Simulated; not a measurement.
Reactions of C2H10BNSi2, SMILES `BN(C=C)[SiH2][SiH3]`.

Isolated molecules relaxed with PBE0-D4/def2-TZVP; ΔE leaves out vibrations. CCSD(T)/CBS adds triple-zeta CCSD(T) − MP2 to the extrapolated MP2 energy (def2 sets, frozen cores). This one scheme is used for every species. def2 core potentials past Kr. For Br, Te outer-core shells are correlated without core-valence functions, which leaves a few kJ/mol of doubt a bond. Scalar relativity is left out up to krypton. Each species was taken in one conformer, which may not be the lowest.

| reaction | CCSD(T)/CBS(def2) (eV) |
| --- | --- |
| `BN(C=C)[SiH2][SiH3]` + `C[Si](O)(O)Br` → `C[Si](O)(Br)O[SiH3]` + `BN([SiH3])C=C` | -1.11 |
| `BN(C=C)[SiH2][SiH3]` + `O[Si]S` → `[SiH3]O[Si]S` + `BN([SiH3])C=C` | -1.06 |
| `BN(C=C)[SiH2][SiH3]` + CH₃SH → `CS[SiH2][SiH3]` + `BNC=C` | ? |
| `BN(C=C)[SiH2][SiH3]` + NH₃ → `N[SiH2][SiH3]` + `BNC=C` | ? |
| `BN(C=C)[SiH2][SiH3]` + H₂ → `BN([SiH3])C=C` + SiH₄ | -0.23 |
| `BN(C=C)[SiH2][SiH3]` + H₂Te → `[SiH3][SiH2][TeH]` + `BNC=C` | -0.38 |
| `BN(C=C)[SiH2][SiH3]` + `BNC` → `BN(C)[SiH2][SiH3]` + `BNC=C` | -0.06 |

Fill in the missing values. (Best estimate.)

The program gave: `BN(C=C)[SiH2][SiH3]` + CH₃SH → `CS[SiH2][SiH3]` + `BNC=C`: -0.29 eV; `BN(C=C)[SiH2][SiH3]` + NH₃ → `N[SiH2][SiH3]` + `BNC=C`: -0.06 eV.

Largest T1 diagnostic: 0.015, for `O[Si]S`.

Wall times of runs on species here: PBE0-D4/def2-TZVP vibrational analysis (14 runs), 0.15 s to 4.5 min each. They ran on 2 to 4 threads of various AMD EPYC, Arm Neoverse and Intel Xeon processors (where recorded), plus one NVIDIA H100 GPU for 3 of the runs. Some shared hosts and GPUs; development build.
